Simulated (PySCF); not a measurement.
TDDFT excited states: C2H9InO

In(OMe2)H3, C2H9InO.
Structure used (PBE0-D3(BJ)/def2-SVP), in Å, numbered top down from 1:
```xyz
13
C2H9InO angstrom
In     0.2057   -0.3534   -2.0826
O      0.1298   -0.2229    0.2948
C     -1.0991   -0.4624    0.9407
C      0.9375    0.7395    0.9328
H     -1.6208   -1.2462    0.3768
H     -1.7228    0.4489    0.9636
H     -0.9279   -0.8104    1.9739
H      0.4413    1.7260    0.9553
H      1.1660    0.4249    1.9656
H      1.8723    0.8156    0.3628
H      1.9437   -0.3178   -2.1615
H     -0.6759    1.1248   -2.3617
H     -0.6498   -1.8665   -2.1604
```

The calculation used TDDFT CAM-B3LYP/def2-SVPD, vertical, gas phase, core orbitals frozen in the response, def2 core potentials past Kr (PySCF 2.14.0, density-fitted response routines). Spin–orbit coupling is left out.

**Question.** What does the calculation give for the low-lying excited states?

**Answer.** 

| state | E (eV) | λ (nm) | f | main configurations (H = HOMO, L = LUMO) |
| --- | --- | --- | --- | --- |
| S1 | 5.92 | 209.5 | 0.0030 | H→L (93%) |
| S2 | 6.02 | 205.9 | 0.0036 | H-1→L (93%) |
| S3 | 7.01 | 176.9 | 0.190 | H→L+1 (88%) |
| S4 | 7.12 | 174.2 | 0.194 | H-1→L+1 (86%) |
| S5 | 7.59 | 163.3 | 0.010 | H-2→L (79%) |
| S6 | 7.59 | 163.3 | 0.0080 | H→L+5 (33%), H-1→L+4 (29%), H→L+3 (21%) |
| S7 | 8.06 | 153.8 | 0.075 | H→L+4 (83%) |
| S8 | 8.18 | 151.6 | 0.034 | H→L+2 (42%), H-2→L+1 (10%), H-1→L+5 (9%) |
| S9 | 8.18 | 151.6 | 0.107 | H-1→L+2 (20%), H-1→L+6 (18%), H→L+5 (14%) |
| S10 | 8.25 | 150.3 | 0.085 | H-1→L+5 (41%), H-1→L+3 (28%), H→L+6 (9%) |

Triplets (Tamm–Dancoff): T1 5.46 eV, H→L (90%); T2 5.55 eV, H-1→L (90%); T3 6.35 eV, H→L+1 (45%), H→L+2 (14%), H→L+6 (11%); T4 6.42 eV, H-1→L+1 (47%), H-1→L+4 (13%), H-1→L+2 (10%).

The lowest singlet lies at 5.92 eV (210 nm, ultraviolet) and is very weak; its leading configuration is HOMO→LUMO (93%). The largest oscillator strength of a single state is 0.194. S5/S6 and S8/S9 lie within about 0.01 eV of each other in each set. Löwdin shares by element: HOMO hydrogen 55% or more, indium 40%; LUMO indium 52%, hydrogen 22% or more (atoms not listed hold the other 26%). Orbital energies (eV): HOMO-3 -11.58, HOMO-2 -10.27, HOMO-1 -8.85, HOMO -8.75, LUMO 0.46, LUMO+1 0.78, LUMO+2 1.65. Weighted by f, the mean energy of these states is 7.54 eV. All these states lie below the vertical ionisation energy of 9.71 eV (ΔSCF). Singlets were solved by full linear response, triplets in the Tamm–Dancoff approximation.

The TDDFT CAM-B3LYP/def2-SVPD run behind this (13 atoms in its input) took 40 s of wall time on one thread (processor not recorded).
